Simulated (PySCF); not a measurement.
Here is a job for PySCF.
```python
from pyscf import gto, scf, dft, solvent

mol = gto.M(
    atom='''
B    -1.61226674   -0.20887764   -0.01671269
As    0.34462341    0.05683274   -0.05096155
H     0.69371106   -1.17899972    0.72112720
H     0.41958021    0.89977412    1.18560482
H    -2.34025481    0.69463087    0.14614243
H    -2.08427548   -1.24649740   -0.28757990
''',
    basis='6-31g*',
    verbose=3,
)

mf = dft.RKS(mol)
mf.xc = 'pbe0'
mf = mf.PCM()
mf.with_solvent.method = 'IEF-PCM'
mf.with_solvent.eps = 35.688
mf.with_solvent.vdw_scale = 1.4
mf.kernel()
```

### Question
What does this run give for the Mulliken (on the basis functions themselves) charges in atom order, number of basis functions, HOMO-LUMO gap, HOMO energy?

### Answer

```
Item                                                                                                                Result
------------------------------------------------------------------  ------------------------------------------------------
Mulliken (on the basis functions themselves) charges in atom order  B1 0.00, As2 -0.22, H3 0.09, H4 0.09, H5 0.02, H6 0.02
number of basis functions                                                                                               54
HOMO-LUMO gap                                                                                                      5.90 eV
HOMO energy                                                                                                       -7.49 eV
```

### Question
Roughly what does it cost on one core?

### Answer
very roughly 11 core-seconds.
